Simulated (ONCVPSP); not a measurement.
## Pseudopotential generation for thorium: ONCV, revPBE, fully relativistic.

Input for ONCVPSP 4.0.1:

```
# ATOM AND REFERENCE CONFIGURATION
# atsym  z   nc   nv     iexc    psfile
  Th 90.00   13    4  -102130      upf
#
#   n    l    f
    1    0    2.00
    2    0    2.00
    2    1    6.00
    3    0    2.00
    3    1    6.00
    3    2   10.00
    4    0    2.00
    4    1    6.00
    4    2   10.00
    4    3   14.00
    5    0    2.00
    5    1    6.00
    5    2   10.00
    6    0    2.00
    6    1    6.00
    6    2    2.00
    7    0    1.00
#
# PSEUDOPOTENTIAL AND OPTIMIZATION
# lmax
    3
#
#   l,   rc,      ep,       ncon, nbas, qcut
    0    2.35    0.00    5    8    4.90
    1    2.50    0.00    4    9    5.30
    2    3.70    0.00    4    9    4.10
    3    3.90    0.04    4    9    3.10
#
# LOCAL POTENTIAL
# lloc, lpopt,  rc(5),   dvloc0
    4    5    1.80    6.00
#
# VANDERBILT-KLEINMAN-BYLANDER PROJECTORs
# l, nproj, debl
    0    2    0.80
    1    2    3.50
    2    1    2.10
    3    2    2.40
#
# MODEL CORE CHARGE
# icmod, fcfact, rcfact
    2    0.45    0.75
#
# LOG DERIVATIVE ANALYSIS
# epsh1, epsh2, depsh
   -3.00    5.00    0.02
#
# OUTPUT GRID
# rlmax, drl
    6.00    0.01
#
# TEST CONFIGURATIONS
# ncnf
    4
# nvcnf
#   n    l    f
    4
    6    0    2.00
    6    1    6.00
    6    2    2.00
    7    0    2.00
#
    4
    6    0    2.00
    6    1    6.00
    6    2    2.00
    7    0    0.00
#
    4
    6    0    2.00
    6    1    6.00
    6    2    1.00
    7    0    0.00
#
    4
    6    0    2.00
    6    1    6.00
    6    2    3.00
    7    0    0.00
#
```

Command:

```bash
oncvpspr.x < Th.dat > Th.out
```

Resulting log (shortened: citation, most of the input echo, consistency checks and plot data are left out):

```
ONCVPSP  (Optimized Norm-Conservinng Vanderbilt PSeudopotential)
relativistic version 4.0.1

#   n    l    f        energy (Ha)
    1    0    2.00    -4.0360056D+03
    2    0    2.00    -7.4773484D+02
    2    1    6.00    -5.9406679D+02    -7.2029085D+02
    3    0    2.00    -1.8752023D+02
    3    1    6.00    -1.4619138D+02    -1.7510379D+02
    3    2   10.00    -1.2053373D+02    -1.2646269D+02
    4    0    2.00    -4.7302736D+01
    4    1    6.00    -3.4305452D+01    -4.1756166D+01
    4    2   10.00    -2.4073886D+01    -2.5451128D+01
    4    3   14.00    -1.2110827D+01    -1.2461921D+01
    5    0    2.00    -1.0580035D+01
    5    1    6.00    -6.7672697D+00    -8.4725629D+00
    5    2   10.00    -3.4403839D+00    -3.6914169D+00
    6    0    2.00    -1.8951796D+00
    6    1    6.00    -1.0016704D+00    -1.2893426D+00
    6    2    2.00    -3.0665640D-01    -3.2856973D-01
    7    0    1.00    -3.4418405D-01

Reference configufation results
  iterations    24
  all-electron total energy (Ha)   -2.65367671D+04

Begin loop to  construct optimized pseudo wave functions
and semi-local pseudopoentials for all angular momenta

Calculating optimized projector #   1

 for l=   0

    Fraction of norm inside rc  0.939544
    Optimizing pswf for qcut=   4.89 a_B^-1,  ecut=  11.96 Ha
    Residual kinetic energy error=  2.43D-04 Ha

    Energy error per electron        Cutoff
         Ha          eV             Ha
         0.01000     0.27211        8.32
         0.00100     0.02721       10.66
         0.00010     0.00272       19.09
         0.00001     0.00027       30.62

Calculating optimized projector #   2

 for l=   0

    Fraction of norm inside rc  0.088545
    Optimizing pswf for qcut=   4.89 a_B^-1,  ecut=  11.96 Ha
    Residual kinetic energy error=  1.37D-04 Ha

    Energy error per electron        Cutoff
         Ha          eV             Ha
         0.01000     0.27211        7.26
         0.00100     0.02721       10.05
         0.00010     0.00272       12.39
         0.00001     0.00027       28.95

   Wellstate for l =  1  n =  9 kap= -2
     eigenvalue =   2.4983
     asymptotic potential =   2.9983
     half-point radius =  4.4952

Calculating optimized projector #   1

 for l=   1

    Fraction of norm inside rc  0.827428
    Optimizing pswf for qcut=   5.30 a_B^-1,  ecut=  14.03 Ha
    Residual kinetic energy error=  2.08D-06 Ha

    Energy error per electron        Cutoff
         Ha          eV             Ha
         0.01000     0.27211        6.34
         0.00100     0.02721        9.36
         0.00010     0.00272       11.30
         0.00001     0.00027       13.23

Calculating optimized projector #   2

 for l=   1

    Fraction of norm inside rc  0.134337
    Optimizing pswf for qcut=   5.30 a_B^-1,  ecut=  14.03 Ha
    Residual kinetic energy error=  8.73D-05 Ha

    Energy error per electron        Cutoff
         Ha          eV             Ha
         0.01000     0.27211        8.45
         0.00100     0.02721       11.26
         0.00010     0.00272       14.31
         0.00001     0.00027       45.55

   Wellstate for l =  1  n =  9 kap=  1
     eigenvalue =   2.2107

Calculating optimized projector #   1

 for l=   1

    Fraction of norm inside rc  0.911088
    Optimizing pswf for qcut=   5.30 a_B^-1,  ecut=  14.03 Ha
    Residual kinetic energy error=  1.80D-06 Ha

    Energy error per electron        Cutoff
         Ha          eV             Ha
         0.01000     0.27211        3.89
         0.00100     0.02721        8.45
         0.00010     0.00272       10.92
         0.00001     0.00027       12.92

Calculating optimized projector #   2

 for l=   1

    Fraction of norm inside rc  0.153008
    Optimizing pswf for qcut=   5.30 a_B^-1,  ecut=  14.03 Ha
    Residual kinetic energy error=  9.34D-05 Ha

    Energy error per electron        Cutoff
         Ha          eV             Ha
         0.01000     0.27211        6.67
         0.00100     0.02721       10.84
         0.00010     0.00272       14.37
         0.00001     0.00027       49.00

Calculating optimized projector #   1

 for l=   2

    Fraction of norm inside rc  0.774868
    Optimizing pswf for qcut=   4.10 a_B^-1,  ecut=   8.40 Ha
    Residual kinetic energy error=  1.38D-08 Ha

    Energy error per electron        Cutoff
         Ha          eV             Ha
         0.01000     0.27211        3.24
         0.00100     0.02721        4.51
         0.00010     0.00272        5.54
         0.00001     0.00027        6.43

Calculating optimized projector #   1

 for l=   2

    Fraction of norm inside rc  0.808446
    Optimizing pswf for qcut=   4.10 a_B^-1,  ecut=   8.40 Ha
    Residual kinetic energy error=  4.13D-08 Ha

    Energy error per electron        Cutoff
         Ha          eV             Ha
         0.01000     0.27211        3.46
         0.00100     0.02721        4.75
         0.00010     0.00272        5.86
         0.00001     0.00027        6.66

WARNING wellstate: localized bound state found for n= 5 l= 3
WARNING this state with energy -0.34202373
WARNING will be used for the first projector

   Wellstate for l =  3  n =  9 kap= -4
     eigenvalue =   2.0580
     asymptotic potential =   2.5580
     half-point radius =  6.5119

Calculating optimized projector #   1

 for l=   3

    Fraction of norm inside rc  0.984758
    Optimizing pswf for qcut=   3.10 a_B^-1,  ecut=   4.81 Ha
    Residual kinetic energy error=  1.27D-02 Ha

    Energy error per electron        Cutoff
         Ha          eV             Ha
         0.01000     0.27211        5.68
         0.00100     0.02721       20.52
         0.00010     0.00272       24.21
         0.00001     0.00027       35.53

Calculating optimized projector #   2

 for l=   3

    Fraction of norm inside rc  0.256936
    Optimizing pswf for qcut=   3.10 a_B^-1,  ecut=   4.81 Ha
    Residual kinetic energy error=  5.95D-02 Ha

    Energy error per electron        Cutoff
         Ha          eV             Ha
         0.01000     0.27211       19.74
         0.00100     0.02721       28.95
         0.00010     0.00272       35.64
         0.00001     0.00027       55.11

   Wellstate for l =  3  n =  5 kap=  3
     eigenvalue =   0.0400

   Wellstate for l =  3  n =  9 kap=  3
     eigenvalue =   2.0337

Calculating optimized projector #   1

 for l=   3

    Fraction of norm inside rc  0.987569
    Optimizing pswf for qcut=   3.10 a_B^-1,  ecut=   4.81 Ha
    Residual kinetic energy error=  1.33D-02 Ha

    Energy error per electron        Cutoff
         Ha          eV             Ha
         0.01000     0.27211        5.75
         0.00100     0.02721       20.74
         0.00010     0.00272       24.28
         0.00001     0.00027       35.81

Calculating optimized projector #   2

 for l=   3

    Fraction of norm inside rc  0.258911
    Optimizing pswf for qcut=   3.10 a_B^-1,  ecut=   4.81 Ha
    Residual kinetic energy error=  5.73D-02 Ha

    Energy error per electron        Cutoff
         Ha          eV             Ha
         0.01000     0.27211       19.40
         0.00100     0.02721       28.87
         0.00010     0.00272       35.45
         0.00001     0.00027       54.52

Construct Vanderbilt / Kleinmman-Bylander projectors

B matrix Hermiticity error, ll=  0  kap= -1
   1   2    1.6149D-04

  Orthonormal projector coefficients  4.6316E+00 -1.0091E+00

B matrix Hermiticity error, ll=  1  kap= -2
   1   2    2.8624D-04

  Orthonormal projector coefficients  2.0323E+00  7.3349E-01

B matrix Hermiticity error, ll=  1  kap=  1
   1   2    3.6031D-04

  Orthonormal projector coefficients  1.2911E+00 -6.0026E-01

B matrix Hermiticity error, ll=  3  kap= -4
   1   2   -2.0927D-04

  Orthonormal projector coefficients  2.7919E+00 -1.1112E+00

B matrix Hermiticity error, ll=  3  kap=  3
   1   2   -2.1703D-04

  Orthonormal projector coefficients  2.7184E+00 -1.1421E+00

 Orthonormal scalar projector coefficients, l =  1
  1.7291E+00  4.9793E-01 -1.5430E-01  1.4826E-03

 Orthonormal spin-orbit projector coefficients, l =  1
  8.7141E-01  5.3842E-01 -5.6312E-02  2.9819E-02

 Orthonormal scalar projector coefficients, l =  2
  6.4708E-01  2.0855E-03

 Orthonormal spin-orbit projector coefficients, l =  2
 -3.0920E-02  2.9096E-02

 Orthonormal scalar projector coefficients, l =  3
  2.7603E+00 -1.1243E+00 -4.3551E-05  2.9172E-05

 Orthonormal spin-orbit projector coefficients, l =  3
  2.7577E-02  5.9343E-03 -2.6641E-03 -1.0048E-03

Model core correction analysis
  based on d2Exc/dn_idn_j

d2excae - all-electron derivatives

   -2.084402D-02   -1.588792D-02   -4.737160D-03   -1.729992D-03
   -1.588802D-02   -1.593113D-02   -8.532079D-03   -3.008736D-03
   -4.737135D-03   -8.531927D-03   -1.442032D-02   -1.418241D-02
   -1.729804D-03   -3.007870D-03   -1.418194D-02   -2.292450D-02

d2excps - pseudofunction derivatives with no core correction

   -3.523677D-02   -2.558942D-02   -8.092097D-03   -3.237057D-03
   -2.559078D-02   -2.313671D-02   -1.226752D-02   -4.603601D-03
   -8.092239D-03   -1.226700D-02   -1.936737D-02   -1.862944D-02
   -3.236610D-03   -4.600976D-03   -1.862867D-02   -2.944890D-02

rms 2nd derivative error    6.194577E-03

amplitude prefactor, scale prefactor
   16.3410    1.1034

d2excps - pseudofunction derivatives with core correction

   -2.391132D-02   -1.982131D-02   -7.461033D-03   -1.661322D-03
   -1.982138D-02   -2.058990D-02   -1.225937D-02   -3.739070D-03
   -7.460881D-03   -1.225892D-02   -1.957912D-02   -1.849409D-02
   -1.660519D-03   -3.736407D-03   -1.849332D-02   -2.923072D-02

rms 2nd derivative error    3.616892E-03

Pseudoatom total energy  -35.963126

Diagnostic tests using Vanderbilt-Kleinman-Bylander pseudopotentials
  relativistic with J = L +/- 1/2 projectors

   l  kap   rcore       rmatch      e in        delta e    norm test   slope test

   0  -1   2.3547984   2.4262952  -1.8951796   0.0000003   1.0001376   1.0001338
   0  -1   2.3547984   2.4262952  -0.3441841   0.0000022   1.0000314   1.0000274

   1  -2   2.5149625   2.5913223  -1.0016704  -0.0000016   1.0000642   1.0000726
   1   1   2.5149625   2.5913223  -1.2893426   0.0000002   1.0000920   1.0000912
   1  -2   2.5149625   2.5913223   2.4983296   0.0000345   1.0002362   1.0002362
   1   1   2.5149625   2.5913223   2.4140810   0.0000142   1.0001228   1.0001228

   2  -3   3.7102252   3.8228757  -0.3066564  -0.0000004   0.9999986   1.0000053
   2   2   3.7102252   3.8228757  -0.3285697   0.0000000   1.0000001   0.9999996

   3  -4   3.9154537   4.0343354  -0.3420237  -0.0000009   0.9993683   0.9993719
   3   3   3.9154537   4.0343354  -0.3662810  -0.0000008   0.9993037   0.9993024
run_diag_r: lschvkbbe ERROR   2   3  -4  60  2.05797626E+00  2.31377389E+00
   3  -4   3.9154537   4.0343354   2.0579763   0.2557976   5.9142933   1.2915226
run_diag_r: lschvkbbe ERROR   2   3   3  60  2.05236550E+00  2.30760205E+00
   3   3   3.9154537   4.0343354   2.0523655   0.2552365   6.1518940   1.2827739

Diagnostic tests using Vanderbilt-Kleinman-Bylander pseudopotentials
  relativistic with scalar and spin-orbit non-local projectors

   l  kap   rcore       rmatch      e in        delta e    norm test   slope test

   0  -1   2.3547984   2.4262952  -1.8951796   0.0000003   1.0001376   1.0001338
   0  -1   2.3547984   2.4262952  -0.3441841   0.0000022   1.0000314   1.0000274

   1  -2   2.5149625   2.5913223  -1.0016704  -0.0001419   1.0000201   0.9998609
   1   1   2.5149625   2.5913223  -1.2893426  -0.0000986   1.0000076   0.9999337
   1  -2   2.5149625   2.5913223   2.4983296  -0.0004223   1.0003128   1.0003128
   1   1   2.5149625   2.5913223   2.4140810  -0.0004741   1.0001391   1.0001391

   2  -3   3.7102252   3.8228757  -0.3066564  -0.0000004   0.9999986   1.0000053
   2   2   3.7102252   3.8228757  -0.3285697   0.0000000   1.0000001   0.9999996

   3  -4   3.9154537   4.0343354  -0.3420237   0.0000024   0.9993643   0.9993740
   3   3   3.9154537   4.0343354  -0.3662810   0.0000026   0.9992996   0.9993043
run_diag_r: lschvkbbe ERROR   2   3  -4  60  2.05797626E+00  2.31377389E+00
   3  -4   3.9154537   4.0343354   2.0579763   0.2557976   5.9143647   1.2915266
run_diag_r: lschvkbbe ERROR   2   3   3  60  2.05236550E+00  2.30760205E+00
   3   3   3.9154537   4.0343354   2.0523655   0.2552365   6.1520044   1.2827786

Ghost test for J = L + 1/2

 Testing for bound ghosts
   n   l    E NL Schr. Eq   E Basis Diag.   E Cutoff

   1   0       -1.895179       -1.895175     47.72
   2   0       -0.344182       -0.332338     47.72

   2   1       -1.001672       -1.001668     62.76

   3   2       -0.306657       -0.306615     25.08

   4   3       -0.342025       -0.341998     32.34

 Testing for highly-localized positive-energy ghosts
       l    <radius>/rc     E Basis Diag.   E Cutoff

Ghost test for J = L - 1/2

 Testing for bound ghosts
   n   l    E NL Schr. Eq   E Basis Diag.   E Cutoff

   1   0       -1.895179       -1.895175     47.72
   2   0       -0.344182       -0.332338     47.72

   2   1       -1.289342       -1.289341     62.76

   3   2       -0.328570       -0.328533     25.08

   4   3       -0.366282       -0.366254     32.34

 Testing for highly-localized positive-energy ghosts
       l    <radius>/rc     E Basis Diag.   E Cutoff

Test configuration 0

   n   l kap    f        eae           eps        diff
   1   0  -1  2.0000-4036.00559888
   2   0  -1  2.0000 -747.73484133
   2   1  -2  4.0000 -594.06679167
   2   1   1  2.0000 -720.29085386
   3   0  -1  2.0000 -187.52023262
   3   1  -2  4.0000 -146.19137571
   3   1   1  2.0000 -175.10378619
   3   2  -3  6.0000 -120.53373443
   3   2   2  4.0000 -126.46269474
   4   0  -1  2.0000  -47.30273550
   4   1  -2  4.0000  -34.30545222
   4   1   1  2.0000  -41.75616625
   4   2  -3  6.0000  -24.07388568
   4   2   2  4.0000  -25.45112793
   4   3  -4  8.0000  -12.11082662
   4   3   3  6.0000  -12.46192075
   5   0  -1  2.0000  -10.58003475
   5   1  -2  4.0000   -6.76726968
   5   1   1  2.0000   -8.47256285
   5   2  -3  6.0000   -3.44038393
   5   2   2  4.0000   -3.69141690
   6   0  -1  2.0000   -1.89517963   -1.89517930    3.33E-07
   6   1  -2  4.0000   -1.00167045   -1.00167209   -1.64E-06
   6   1   1  2.0000   -1.28934263   -1.28934244    1.85E-07
   6   2  -3  1.2000   -0.30665640   -0.30665682   -4.20E-07
   6   2   2  0.8000   -0.32856973   -0.32856972    1.05E-08
   7   0  -1  1.0000   -0.34418405   -0.34418187    2.18E-06

    Total energies and differences
      AE_ref= -2.65367671E+04  AE_tst= -2.65367671E+04  dif=  0.00E+00
      PS_ref= -3.59631260E+01  PS_tst= -3.59631260E+01  dif=  3.55E-14
      PSP excitation error= -3.55E-14

Test configuration 1

   n   l kap    f        eae           eps        diff
   1   0  -1  2.0000-4035.78335725
   2   0  -1  2.0000 -747.51371375
   2   1  -2  4.0000 -593.84569098
   2   1   1  2.0000 -720.06963452
   3   0  -1  2.0000 -187.29908661
   3   1  -2  4.0000 -145.97022964
   3   1   1  2.0000 -174.88263937
   3   2  -3  6.0000 -120.31264820
   3   2   2  4.0000 -126.24161430
   4   0  -1  2.0000  -47.08156663
   4   1  -2  4.0000  -34.08430723
   4   1   1  2.0000  -41.53500041
   4   2  -3  6.0000  -23.85276540
   4   2   2  4.0000  -25.23000119
   4   3  -4  8.0000  -11.88970134
   4   3   3  6.0000  -12.24079332
   5   0  -1  2.0000  -10.35907010
   5   1  -2  4.0000   -6.54647021
   5   1   1  2.0000   -8.25164284
   5   2  -3  6.0000   -3.21993638
   5   2   2  4.0000   -3.47090326
   6   0  -1  2.0000   -1.67519615   -1.67471921    4.77E-04
   6   1  -2  4.0000   -0.78209335   -0.78211029   -1.69E-05
   6   1   1  2.0000   -1.06930288   -1.06898453    3.18E-04
   6   2  -3  1.2000   -0.10440913   -0.10456377   -1.55E-04
   6   2   2  0.8000   -0.12351879   -0.12367689   -1.58E-04
   7   0  -1  2.0000   -0.16073681   -0.16067306    6.37E-05

    Total energies and differences
      AE_ref= -2.65367671E+04  AE_tst= -2.65370180E+04  dif= -2.51E-01
      PS_ref= -3.59631260E+01  PS_tst= -3.62139487E+01  dif= -2.51E-01
      PSP excitation error= -3.46E-05

Test configuration 2

   n   l kap    f        eae           eps        diff
   1   0  -1  2.0000-4036.26277336
   2   0  -1  2.0000 -747.99058559
   2   1  -2  4.0000 -594.32249435
   2   1   1  2.0000 -720.54670731
   3   0  -1  2.0000 -187.77592060
   3   1  -2  4.0000 -146.44705579
   3   1   1  2.0000 -175.35948038
   3   2  -3  6.0000 -120.78935601
   3   2   2  4.0000 -126.71831327
   4   0  -1  2.0000  -47.55834260
   4   1  -2  4.0000  -34.56100489
   4   1   1  2.0000  -42.01176927
   4   2  -3  6.0000  -24.32940035
   4   2   2  4.0000  -25.70665838
   4   3  -4  8.0000  -12.36634372
   4   3   3  6.0000  -12.71744443
   5   0  -1  2.0000  -10.83506931
   5   1  -2  4.0000   -7.02195781
   5   1   1  2.0000   -8.72750173
   5   2  -3  6.0000   -3.69446375
   5   2   2  4.0000   -3.94561467
   6   0  -1  2.0000   -2.14759304   -2.14807036   -4.77E-04
   6   1  -2  4.0000   -1.25116346   -1.25103765    1.26E-04
   6   1   1  2.0000   -1.54085910   -1.54115450   -2.95E-04
   6   2  -3  1.2000   -0.53327511   -0.53298825    2.87E-04
   6   2   2  0.8000   -0.55821864   -0.55791204    3.07E-04
   7   0  -1  0.0000   -0.54545040   -0.54545040    0.00E+00

    Total energies and differences
      AE_ref= -2.65367671E+04  AE_tst= -2.65363239E+04  dif=  4.43E-01
      PS_ref= -3.59631260E+01  PS_tst= -3.55198801E+01  dif=  4.43E-01
      PSP excitation error= -2.04E-05

Test configuration 3

   n   l kap    f        eae           eps        diff
   1   0  -1  2.0000-4036.61836819
   2   0  -1  2.0000 -748.34815743
   2   1  -2  4.0000 -594.68006840
   2   1   1  2.0000 -720.90407354
   3   0  -1  2.0000 -188.13271514
   3   1  -2  4.0000 -146.80378401
   3   1   1  2.0000 -175.71632312
   3   2  -3  6.0000 -121.14634592
   3   2   2  4.0000 -127.07535323
   4   0  -1  2.0000  -47.91414270
   4   1  -2  4.0000  -34.91664830
   4   1   1  2.0000  -42.36757463
   4   2  -3  6.0000  -24.68503307
   4   2   2  4.0000  -26.06234356
   4   3  -4  8.0000  -12.72192871
   4   3   3  6.0000  -13.07305828
   5   0  -1  2.0000  -11.18858324
   5   1  -2  4.0000   -7.37464739
   5   1   1  2.0000   -9.08077961
   5   2  -3  6.0000   -4.04636440
   5   2   2  4.0000   -4.29769809
   6   0  -1  2.0000   -2.49192013   -2.49095219    9.68E-04
   6   1  -2  4.0000   -1.58088068   -1.58032254    5.58E-04
   6   1   1  2.0000   -1.87916179   -1.87849044    6.71E-04
   6   2  -3  0.6000   -0.82345536   -0.82351119   -5.58E-05
   6   2   2  0.4000   -0.85280645   -0.85268724    1.19E-04
   7   0  -1  0.0000   -0.79756776   -0.79756776    0.00E+00

    Total energies and differences
      AE_ref= -2.65367671E+04  AE_tst= -2.65356371E+04  dif=  1.13E+00
      PS_ref= -3.59631260E+01  PS_tst= -3.48332568E+01  dif=  1.13E+00
      PSP excitation error=  1.88E-04

Test configuration 4

   n   l kap    f        eae           eps        diff
   1   0  -1  2.0000-4035.95579059
   2   0  -1  2.0000 -747.68230043
   2   1  -2  4.0000 -594.01421144
   2   1   1  2.0000 -720.23857215
   3   0  -1  2.0000 -187.46797346
   3   1  -2  4.0000 -146.13914158
   3   1   1  2.0000 -175.05151486
   3   2  -3  6.0000 -120.48129754
   3   2   2  4.0000 -126.41023061
   4   0  -1  2.0000  -47.25086301
   4   1  -2  4.0000  -34.25359453
   4   1   1  2.0000  -41.70428765
   4   2  -3  6.0000  -24.02198739
   4   2   2  4.0000  -25.39922246
   4   3  -4  8.0000  -12.05895351
   4   3   3  6.0000  -12.41004113
   5   0  -1  2.0000  -10.52862894
   5   1  -2  4.0000   -6.71590027
   5   1   1  2.0000   -8.42117301
   5   2  -3  6.0000   -3.38868236
   5   2   2  4.0000   -3.63976773
   6   0  -1  2.0000   -1.84508776   -1.84698713   -1.90E-03
   6   1  -2  4.0000   -0.95804104   -0.95856753   -5.26E-04
   6   1   1  2.0000   -1.24201735   -1.24341670   -1.40E-03
   6   2  -3  1.8000   -0.27631580   -0.27615773    1.58E-04
   6   2   2  1.2000   -0.29691580   -0.29679934    1.16E-04
   7   0  -1  0.0000   -0.32086205   -0.32086205    0.00E+00

    Total energies and differences
      AE_ref= -2.65367671E+04  AE_tst= -2.65367346E+04  dif=  3.25E-02
      PS_ref= -3.59631260E+01  PS_tst= -3.59303251E+01  dif=  3.28E-02
      PSP excitation error= -2.58E-04
```

The run took about 10 s on one core of a shared server CPU.
